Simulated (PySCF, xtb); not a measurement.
bifluoride (F2H), SMILES F.[F-] (of its parts, which are bonded in the computed structure), charge -1, multiplicity 1.

Harmonic wavenumbers (cm⁻¹) from GFN2-xTB (xtb 6.7.1) at its own minimum, in rising order: 490, 1176, 1176, 1517.

Q: What does PBE-D3(BJ)/def2-TZVPD in PySCF give at its own minimum? (Estimate from the structure and the level; the computed values follow.)

A: 598, 1245, 1245, 1455. Paired by order, the mean absolute difference is 77 cm⁻¹ and the zero-point energies are 6.2 and 6.5 kcal/mol.
